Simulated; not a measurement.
Reaction (hydrogenolysis of a Zn–O bond): `[CH3][Zn][O]C=N` + H₂ → `[CH3][ZnH]` + `N=CO`

Isolated molecules relaxed with PBE0-D4/def2-TZVP; ΔE leaves out vibrations. CCSD(T)/CBS adds triple-zeta CCSD(T) − MP2 to the extrapolated MP2 energy (def2 sets, frozen cores). This one scheme is used for every species. Functionals use def2-TZVPP. Scalar relativity is left out up to krypton. One conformer a species, not always the lowest.

| species | PBE energy (Eh) |
| --- | --- |
| `[CH3][Zn][O]C=N` | -1988.17469 |
| H₂ | -1.16614 |
| `[CH3][ZnH]` | -1819.57322 |
| `N=CO` | -169.75885 |

Work out ΔE.

ΔE = (-1819.57322) + (-169.75885) − (-1988.17469) − (-1.16614) = 0.00876 Eh = +0.24 eV. CCSD(T)/CBS gives +0.37 eV.

Largest T1 diagnostic among the species: 0.016.

In def2-TZVPP, CCSD(T) changes the Hartree–Fock value by +0.16 eV (the triples alone add +0.05 eV) and MP2 changes it by +0.22 eV. The D4 term adds +0.07 eV with B3LYP and +0.04 eV with PBE0; it sums over pairs of atoms, weighted by their polarisabilities, and B3LYP, whose exchange is more repulsive, gets the larger term.

B3LYP here is the variant with VWN-RPA as its local correlation; programs differ in this.

Wall-clock times of runs on species here (2 to 10 atoms): PBE0-D4/def2-TZVPP single point (4 runs), 0.05 to 5.5 s each; PBE0-D4/def2-TZVP vibrational analysis (4 runs), 0.15 s to 2.9 min each. They ran on 2 to 4 threads of Arm Neoverse V2 (where recorded). Some hosts were shared, and the program was a development build.
